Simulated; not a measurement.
GaEt2H (C4H11Ga), relaxed as a singlet with RKS PBE-D4/def2-SVP, starting from the GFN2-xTB geometry. Force threshold 0.02 eV/Å.

Start:

```xyz
16

Ga   -0.1774    0.0557    0.0285
C     0.6041   -1.1171    1.5333
C    -0.1655   -0.8478    2.8310
H     1.6734   -0.9139    1.6729
H     0.5276   -2.1816    1.2759
H     0.1466   -1.5212    3.6304
H    -0.0073    0.1798    3.1646
H    -1.2384   -0.9813    2.6691
C     0.6306    0.6405   -1.7753
C    -0.4988    1.1127   -2.6973
H     1.1867   -0.1824   -2.2418
H     1.3537    1.4543   -1.6327
H    -0.1101    1.5242   -3.6297
H    -1.1682    0.2843   -2.9386
H    -1.0938    1.8850   -2.2028
H    -1.6633    0.6088    0.3125
```

```
step  energy (eV)  largest force component (eV/Å)  SCF passes
   1  -56681.2059                           0.975          18
   2  -56681.3431                           0.359          18
   3  -56681.3679                           0.103          19
   4  -56681.3753                           0.125          18
   5  -56681.3796                           0.080          18
   6  -56681.3804                           0.017          19
```

Force components are those of the run's own axes.

End:

```xyz
16

Ga   -0.393    0.139    0.072
C     0.513   -0.976    1.455
C    -0.073   -0.904    2.871
H     1.597   -0.723    1.451
H     0.468   -2.021    1.066
H     0.438   -1.594    3.577
H     0.011    0.117    3.301
H    -1.152   -1.164    2.884
C     0.501    0.585   -1.653
C    -0.412    1.099   -2.773
H     1.084   -0.304   -1.982
H     1.274    1.347   -1.397
H     0.156    1.384   -3.686
H    -1.157    0.336   -3.082
H    -0.990    1.993   -2.457
H    -1.866    0.685    0.354
```

By distances, no bond broke or formed. The bond that changes most is Ga1–C2, from 2.06 to 1.99 Å (atoms count from 1).

No frequencies were taken in this run, so the end may be a saddle point.

Hardware: 2 threads of AMD EPYC 7R13 on a shared host. Wall time 9.5 s.
